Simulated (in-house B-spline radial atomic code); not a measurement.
**PBE hybrid excitations of Og⁶⁺**

Method: PBE hybrid with 0 exact exchange. Computed with an all-electron radial atomic-structure program (B-spline basis): linear response of the closed shell [Rn] 5f14 6d10 7s2 with the functional's adiabatic kernel; scalar-relativistic (spin-free one-electron X2C), finite nucleus, no spin-orbit coupling, no double excitations, S, P, D and F terms only; shells from n = 5 respond. Only terms of natural parity with L up to 3 were computed.

The configuration is carried over from the isoelectronic series.

Spin-orbit coupling is strong here, so these LS terms don't match observed levels.

Command:
```bash
python run_td.py task.json out
```
Settings (radii: box in bohr, nucleus in fm):
```
Z                        118
electrons                112
configuration            [Rn] 5f14 6d10 7s2
hamiltonian              x2c
method                   pbeh
box_radius               14.35
exact_exchange_fraction  0
rms_radius               6.13519
intervals                69
```

Time taken, with all properties: 2.7 s on 1 thread of Intel(R) Xeon(R) Platinum 8559C (Emerald Rapids), with other jobs on the host.

The lowest states, in the order of their Tamm-Dancoff energies; the method's threshold (minus the highest occupied level) is 87.48 eV. Labels give the largest channel, * marks a mixed state, and oscillator strengths are full-response dipole values. Semilocal kernels can invert the small singlet-triplet splittings of Rydberg terms. Energies in eV:

```json
{"state": "7s → 7p 3P", "full response": "24.972", "Tamm-Dancoff": "25.016", "oscillator strength": "-"}
{"state": "7s → 7p 1P", "full response": "27.528", "Tamm-Dancoff": "27.809", "oscillator strength": "1.46"}
{"state": "6d → 7p 3P", "full response": "?", "Tamm-Dancoff": "?", "oscillator strength": "-"}
{"state": "6d → 7p 3F", "full response": "36.53", "Tamm-Dancoff": "36.56", "oscillator strength": "-"}
{"state": "6d → 7p 1F", "full response": "37.26", "Tamm-Dancoff": "37.27", "oscillator strength": "-"}
{"state": "6d → 7p 1P", "full response": "38.60", "Tamm-Dancoff": "38.77", "oscillator strength": "1.63"}
{"state": "7s → 6f 3F", "full response": "42.13", "Tamm-Dancoff": "42.16", "oscillator strength": "-"}
{"state": "7s → 6f 1F", "full response": "43.42", "Tamm-Dancoff": "43.44", "oscillator strength": "-"}
{"state": "7s → 8s 3S", "full response": "45.68", "Tamm-Dancoff": "45.69", "oscillator strength": "-"}
{"state": "7s → 7d 3D", "full response": "46.16", "Tamm-Dancoff": "46.17", "oscillator strength": "-"}
{"state": "7s → 8s 1S", "full response": "46.40", "Tamm-Dancoff": "46.43", "oscillator strength": "-"}
{"state": "7s → 7d 1D", "full response": "46.61", "Tamm-Dancoff": "46.62", "oscillator strength": "-"}
{"state": "6d → 6f 3P", "full response": "52.91", "Tamm-Dancoff": "52.97", "oscillator strength": "-"}
{"state": "6d → 6f 3F", "full response": "?", "Tamm-Dancoff": "?", "oscillator strength": "-"}
{"state": "6d → 6f 1F", "full response": "55.10", "Tamm-Dancoff": "55.14", "oscillator strength": "-"}
{"state": "7s → 8p 3P", "full response": "55.18", "Tamm-Dancoff": "55.18", "oscillator strength": "-"}
```

Task: Where does 6d → 7p 3P lie?

Result: At 36.45 eV in full response, 36.48 eV in Tamm-Dancoff.

Task: Where does 6d → 6f 3F lie?

Result: At 53.67 eV in full response, 53.69 eV in Tamm-Dancoff.

Task: How large is the singlet-triplet splitting of 7s → 7p (P terms) in Tamm-Dancoff?

Result: 2.79 eV, from the unrounded values.

Task: What polarisabilities and dispersion coefficient does the method give?

Result: Dipole 4.776 bohr³, quadrupole 8.08 bohr⁵, C6 31.82 hartree·bohr⁶ for two such species.
